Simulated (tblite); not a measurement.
C5H12Si.
Geometry (GFN2-xTB, Å), atoms numbered from 1 in this order:
```xyz
18
C5H12Si angstrom
C     -1.870   -1.080   -0.565
C     -1.834    0.099    0.354
C     -0.980    1.113    0.322
C      0.158    1.307   -0.619
Si     1.812    0.739    0.159
C      1.735   -1.120    0.529
H     -2.836   -1.133   -1.069
H     -1.088   -1.036   -1.316
H     -1.748   -2.000    0.006
H     -2.609    0.095    1.111
H     -1.077    1.890    1.070
H     -0.010    0.769   -1.551
H      0.234    2.366   -0.870
H      2.894    1.023   -0.795
H      2.052    1.491    1.398
H      2.633   -1.454    1.040
H      1.639   -1.706   -0.381
H      0.885   -1.357    1.164
```

All values are computed: GFN2-xTB (tblite) harmonic vibrations without scaling, gas phase. The method is semi-empirical: single wavenumbers can be off by several per cent or more. Modes of hydrogen on silicon can be 10 to 20 % off. One conformer, not necessarily the lowest.

Harmonic wavenumbers (cm⁻¹): 48.9, 63.8, 84.8, 129.8, 152.0, 202.2, 303.0, 404.9, 463.1, 542.6, 581.0, 657.4, 675.8, 744.9, 776.1, 791.3, 818.9, 831.1, 844.9, 935.3, 949.6, 1031.0, 1046.2, 1083.6, 1157.6, 1206.0, 1281.6, 1362.3, 1372.5, 1407.6, 1473.3, 1480.2, 1485.9, 1490.9, 1496.9, 1730.6, 2203.0, 2219.9, 2978.1, 2985.6, 2995.4, 3002.4, 3032.6, 3034.3, 3038.2, 3044.4, 3049.2, 3061.0.

A = 4089, B = 1714, C = 1382 MHz; mass 100.071 u (most abundant isotopes); point group C1, symmetry number 1.

Question: What is the zero-point energy?

Answer: Half the sum of the wavenumbers: 32876 cm⁻¹ = 393.28 kJ/mol.

Question: What is S at 273.15 K and 1 bar for an ideal gas of classical rigid rotors and harmonic oscillators?

Answer: Translation 164.48, rotation 115.63, vibration 105.46: S = 385.6 J/(mol K).

Question: And Cp and H(273.15 K) − H(0)?

Answer: Cp = 137.19 J/(mol K), of which vibrations give 103.93 (their classical limit is 48 R = 399.1); H(273.15 K) − H(0) = 23.77 kJ/mol without the zero-point energy, 14.69 from vibrations.

Question: What must be added to the electronic energy to get the Gibbs energy at 273.15 K and 1 bar?

Answer: ZPE + [H(273.15 K) − H(0)] − T·S = 393.28 + 23.77 − 105.32 = 311.73 kJ/mol.

Question: Blend soft modes into free rotors: weight 1/[1 + (100 cm⁻¹/ν̃)⁴] for the oscillator and the rest for a rotor with moment μB/(μ + B), μ = h/(8π²ν), B = 10⁻⁴⁴ kg m². What vibrational entropy results?

Answer: 95.10 J/(mol K) in place of 105.46, which changes −T·S at 273.15 K by +2.83 kJ/mol.

Question: Which modes carry the vibrational entropy at 273.15 K?

Answer: 48.9 cm⁻¹: 19.62; 63.8 cm⁻¹: 17.42; 84.8 cm⁻¹: 15.08; 129.8 cm⁻¹: 11.64; 152.0 cm⁻¹: 10.38; 202.2 cm⁻¹: 8.17 J/(mol K); the other 42 give 23.15 together.

Hindered rotation and anharmonicity are outside this model. Other conformers, if any are populated, would add a mixing term that is left out. The structure is chiral; the term R ln 2 for an equal mix with its mirror image is left out.

Time and hardware: the GFN2-xTB harmonic vibrations run behind this (18 atoms in its input) took 0.56 s of wall time on one thread of Arm Neoverse V1. The host was shared with other jobs, which can slow a run.
